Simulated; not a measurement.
`[CH3][AlH][GeH2][CH3]` + H₂ → `[CH3][AlH][GeH3]` + CH₄  (hydrogenolysis of a Ge–C bond)

Computed with an electronic-structure code on PBE0-D4/def2-TZVP structures; ΔE is electronic, products minus reactants. CBS: MP2 limit from def2 TZ/QZ plus the TZ coupled-cluster correction, frozen cores. This one scheme is used for every species. DFT in def2-TZVPP. B3LYP here is the variant with VWN-RPA as its local correlation; programs differ in this. For Ge outer-core shells are correlated without core-valence functions, which leaves a few kJ/mol of doubt a bond. Scalar relativity is left out up to krypton. Each species was taken in one conformer, which may not be the lowest.

`[CH3][AlH][GeH2][CH3]`:

Z-matrix (Å, degrees):
```
C
Al 1 1.955
H 1 1.092 2 113.3
H 1 1.096 2 110.6 3 121.5
H 1 1.096 2 110.5 3 -121.4
Ge 2 2.484 1 119.9 3 -179.2
H 2 1.593 1 120.7 3 0.8
C 6 1.969 2 114.3 1 -0.8
H 6 1.549 2 110.8 1 121.2
H 6 1.549 2 110.9 1 -122.8
H 8 1.091 6 110.3 2 -60.0
H 8 1.091 6 110.4 2 179.9
H 8 1.091 6 110.3 2 59.7
```

H₂:

Z-matrix (Å, degrees):
```
H
H 1 0.746
```

`[CH3][AlH][GeH3]`:

Cartesian coordinates in Å:
```
C 1.267 -1.129 -0.943
Al -0.112 0.248 -0.860
Ge -1.103 0.913 1.316
H 0.876 -2.082 -0.571
H 1.651 -1.293 -1.952
H 2.111 -0.874 -0.293
H -0.637 0.969 -2.179
H -0.905 2.416 1.606
H -0.521 0.155 2.527
H -2.629 0.678 1.348
```

CH₄:

```xyz
5

C     0.000    0.000    0.000
H    -0.671    0.380   -0.770
H    -0.485    0.072    0.973
H     0.917    0.589    0.007
H     0.240   -1.042   -0.210
```

```csv
level,ΔE (kcal/mol),difference from CCSD(T)/CBS
PBE-D4,-10.6,-0.2
PBE0-D4,-11.3,-0.9
B3LYP-D4,-11.7,-1.3
B2PLYP,-12.1,-1.7
PBE,-11.8,-1.4
r2SCAN,-11.6,-1.2
PBE0,-12.4,-2.0
SCS-MP2/def2-TZVPP,-10.3,0.1
CCSD/def2-TZVPP,-11.5,-1.1
CCSD/CBS(def2),-11.4,-1.0
CCSD(T)/CBS,-10.4,0
```

Largest T1 diagnostic among the species: 0.011.

In def2-TZVPP, CCSD(T) changes the Hartree–Fock value by +5.5 kcal/mol (the triples alone add +1.0 kcal/mol) and MP2 changes it by +7.0 kcal/mol. The D4 term adds +1.9 kcal/mol with B3LYP and +1.1 kcal/mol with PBE0; it sums over pairs of atoms, weighted by their polarisabilities, and B3LYP, whose exchange is more repulsive, gets the larger term.

CCSD(T)/CBS has its own doubt, a few kJ/mol and more with outer-core shells, so smaller differences from it don't rank the levels.

Wall-clock times of runs on species here (2 to 13 atoms): PBE-D4/def2-TZVPP single point (4 runs), 0.1 to 3.2 s each on 2 to 4 threads; PBE0-D4/def2-TZVPP single point (4 runs), 0.05 to 3.9 s each on 2 to 4 threads; PBE0-D4/def2-TZVP vibrational analysis (3 runs), 0.15 s to 2 min each on 2 threads; B3LYP-D4/def2-TZVPP single point (4 runs), 0.1 to 6.5 s each on 2 to 4 threads; PBE0-D4/def2-TZVP relaxation (4 runs), 0.15 to 29 s each on 2 to 4 threads; CCSD(T)/def2-TZVPP single point (4 runs), 0.1 s to 4.2 min each on 2 to 4 threads. The processor was Arm Neoverse V1 (where recorded). Some hosts were shared, so the times are rough. The program was a development build.
